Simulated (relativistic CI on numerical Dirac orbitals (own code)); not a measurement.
Radial Dirac CI calculation of Pa II.

Command:

```sh
python run_levels.py task.json out
```

Input:

```
atom Pa  Z=91  charge=1  electrons=90
nucleus A=231  rms_radius_fm=5.6995
hamiltonian dirac-coulomb  breit=on  qed=on  c_scale=1
orbitals kli  potential=per-configuration
slater_scale 5
correlation none
mixing on
grid step=0.0125 r_max=161.8
scf mixing=0.4 start=green max_iterations=93 tolerance=2e-08 node_fill=0.05
configurations
  [Rn] 5f2 7s2
  [Rn] 5f 6d2 7s
end
```

Output:

```
SCF 1: [Rn] 5f2 7s2
 iter      energy (Ha)   residual   last orbital (Ha)
    1    -27248.014208   2.16e+00     -0.49798
    2    -27271.222576   9.00e-01     -0.40538
    3    -27273.553255   4.05e-01     -0.46618
    4    -27273.993834   1.06e-01     -0.52031
    5    -27274.004821   7.71e-02     -0.52751
    6    -27274.015201   6.48e-03     -0.55470
    7    -27274.015177   3.76e-03     -0.55812
    8    -27274.015149   1.77e-03     -0.56116
    9    -27274.015136   1.47e-03     -0.56166
   10    -27274.015034   1.12e-04     -0.56400
   11    -27274.015018   3.86e-05     -0.56404
   12    -27274.015007   1.13e-05     -0.56406
   13    -27274.015005   4.94e-06     -0.56405
   14    -27274.015006   4.31e-06     -0.56406
   15    -27274.015006   1.64e-06     -0.56406
   16    -27274.015006   3.93e-07     -0.56406
   17    -27274.015006   2.02e-07     -0.56406
   18    -27274.015006   2.42e-08     -0.56406
   19    -27274.015006   4.53e-09     -0.56406
SCF 2: [Rn] 5f 6d2 7s
 iter      energy (Ha)   residual   last orbital (Ha)
    1    -27249.146114   2.14e+00     -0.49798
    2    -27271.138412   9.08e-01     -0.40808
    3    -27273.633272   3.64e-01     -0.43423
    4    -27273.744069   3.11e-01     -0.45427
    5    -27273.990743   5.82e-02     -0.48449
    6    -27273.994905   7.94e-03     -0.47460
    7    -27273.997877   7.99e-03     -0.47630
    8    -27273.997464   3.44e-03     -0.47377
    9    -27273.997569   3.11e-03     -0.47302
   10    -27273.997556   2.40e-03     -0.47191
   11    -27273.997556   1.76e-03     -0.47084
   12    -27273.997554   6.74e-06     -0.46794
   13    -27273.997554   2.90e-06     -0.46794
   14    -27273.997554   6.72e-07     -0.46794
   15    -27273.997554   1.39e-07     -0.46794
   16    -27273.997554   3.25e-08     -0.46794
   17    -27273.997554   2.14e-08     -0.46794
   18    -27273.997554   2.02e-09     -0.46794
orbital energies (Ha): 5d3/2 -3.9918  5d5/2 -3.7246  6s -2.1162  6p1/2 -1.4966  6p3/2 -1.1974  5f5/2 -0.5429  5f7/2 -0.5177  7s -0.5641
configuration averages (Ha): Dirac-Coulomb, Breit, QED
  5f2 7s2                     -27274.015006   36.092004   25.347306
  5f 7s 6d2                   -27273.997554   36.094828   25.347264
levels: no., configuration, term, J, E (cm-1), weight
   1 5f 7s 6d2              5H*  3                0.0  0.96
   2 5f 7s 6d2              5H*  4             1706.6  0.96
   3 5f 7s 6d2              5H*  5             3847.0  0.98
   4 5f 7s 6d2              5H*  6             6355.8  1.00
   5 5f 7s 6d2              5I*  4             8119.1  0.99
   6 5f 7s 6d2              5H*  7             9040.4  1.00
   7 5f 7s 6d2              5I*  5            10036.5  0.99
   8 5f 7s 6d2              5I*  6            12380.1  0.99
   9 5f 7s 6d2              3G*  3            14679.0  0.94
  10 5f 7s 6d2              3G*  4            14734.5  0.95
  11 5f 7s 6d2              3G*  5            15149.7  0.97
  12 5f 7s 6d2              5I*  7            15168.9  0.99
  13 5f 7s 6d2              5I*  8            18422.1  1.00
  14 5f 7s 6d2              5D*  0            21655.5  0.99
lowest total energy -27212.972715 Ha
end: converged
```

Against the reference input this run has: Slater scale 5. The reference run ends at -27212.658745 Ha with Breit and QED terms. The iteration limit was 93 against 150. This setting is bad on purpose; its numbers may not be properties of the ion.

With so few configurations and no correlation the model can put configurations in the wrong order; the tabulated ground configuration is [Rn] 5f2 7s2. Terms and fine structure of an open d or f shell near neutrality can be off by tens of per cent either way. Levels that differ in their count of f electrons can be misplaced by tens of thousands of cm⁻¹.
